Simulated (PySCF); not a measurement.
Match the calculated data to a structure.

All candidates are C6H4F3N.

| technique | computed result |
| --- | --- |
| Triplet | lowest triplet excitation (Tamm–Dancoff): 3.47 eV [TDA PBE0/def2-SVPD] |
| Rotational structure | rotational constants A, B, C: 2.789, 0.715, 0.637 GHz [GFN2-xTB] |
| Dipole | 2.23 D [PBE0/def2-SVPD] |
| 1H NMR | chemical shifts (computed TMS as zero) by class: 3.69 (2 H), 3.68 (2 H) ppm [GIAO PBE0/pcSseg-1] |
| NMR, other nuclei | isotropic shieldings of nuclei other than C and H, by class: -66 (1 N), 280 (2 F), 299 (1 F) ppm [GIAO PBE0/pcSseg-1] |
| UV, first state | lowest singlet excitation: 5.91 eV (210 nm, f = 0.429) [TDDFT PBE0/def2-SVPD] |
| 13C NMR | chemical shifts (computed TMS as zero) by class: 140.0 (1 C), 137.3 (1 C), 123.3 (1 C), 116.0 (1 C), 46.7 (1 C), 45.7 (1 C) ppm [GIAO PBE0/pcSseg-1] |

Electronic properties: PySCF, gas phase, density fitting. Levels stand in brackets. Isolated species at its GFN2-xTB geometry, gas phase. Each NMR value is the plain mean over a class of atoms that symmetry, rotation or inversion makes alike.

**Question.** Which candidate is it?
A. `FC(F)(F)c1ccncc1`
B. `[H]/N=C(\C(=C)C#C)C(F)(F)F`
C. `N#CC(F)=C1CC(F)(F)C1`

**Answer.** C. It is `N#CC(F)=C1CC(F)(F)C1`. Numbering: `[N:1]#[C:2][C:3]([F:4])=[C:5]1[CH2:6][C:7]([F:8])([F:9])[CH2:10]1`. Its formula, C6H4F3N, gives 4 degrees of unsaturation: 1 ring and 3 π bonds in the structure found. 6 carbons fall into 6 classes; from least to most shielded: vinylic C–F carbon [C3] (140.0 ppm), fully substituted alkene carbon [C5] (137.3 ppm), CF2 carbon [C7] (123.3 ppm), nitrile carbon [C2] (116.0 ppm), allylic carbon [C6] (46.7 ppm), allylic carbon [C10] (45.7 ppm). Hydrogen classes from least to most shielded: 2 H on an allylic carbon, C6 (3.69 ppm), 2 H on an allylic carbon, C10 (3.68 ppm). The other shieldings belong to: -66 ppm, nitrile nitrogen [N1]; 280 ppm, fluorine of a CF2 group [F8/F9]; 299 ppm, vinyl fluorine [F4]. S1 is mainly HOMO→LUMO (weight 0.94); the largest Löwdin shares of the orbital it empties are 0.26 on the fully substituted alkene carbon, 0.25 on the vinylic C–F carbon, 0.14 on the nitrile nitrogen and 0.11 on the vinyl fluorine, of the orbital it fills 0.26 on the fully substituted alkene carbon, 0.18 on the vinylic C–F carbon, 0.16 on the nitrile nitrogen and 0.13 on the nitrile carbon. The optimised geometry has point group Cs and is an asymmetric top.

The others, at the same levels:
- `[H]/N=C(\C(=C)C#C)C(F)(F)F` fails: its computed 13C shifts are 164.2 (1 C), 143.7 (1 C), 129.8 (1 C), 127.3 (1 C), 93.0 (1 C), 82.7 (1 C) ppm, 1H shifts are 12.44 (1 H), 6.84 (1 H), 6.79 (1 H), 2.94 (1 H) ppm and rotational constant A is 2.598 GHz (against 2.789 GHz).
- `FC(F)(F)c1ccncc1` fails: it has 4 carbon classes against 6; its computed 13C shifts are 156.7 (2 C), 145.3 (1 C), 133.1 (1 C), 125.2 (2 C) ppm, 1H shifts are 9.23 (2 H), 7.76 (2 H) ppm and rotational constant A is 2.955 GHz (against 2.789 GHz).

Each candidate is one conformer, not necessarily the lowest. Dipoles, sizes and rotational constants follow the conformer. The torsions of the flexible species, by atom-mapped SMILES:
- `[H]/[N:6]=[C:5](\[C:3]([C:2]#[CH:1])=[CH2:4])[C:7]([F:8])([F:9])[F:10]`: C2–C3–C5–N6 0°, C3–C5–C7–F8 -59°
- `[F:1][C:2]([F:3])([F:4])[c:5]1[cH:6][cH:7][n:8][cH:9][cH:10]1`: F1–C2–C5–C6 89°

Run times: 5 timed runs behind this (inputs of 14 atoms) took 21 to 62 s of wall time each (median 38 s), on one thread of Arm Neoverse V1 or Intel Xeon Platinum 8488C (where recorded). For example: PBE0/pcSseg-1 NMR shielding (3 runs), 21 to 38 s each; TDDFT PBE0/def2-SVPD, 62 s. The times give a sense of scale, and aren't a controlled comparison. Some hosts were shared with other jobs.
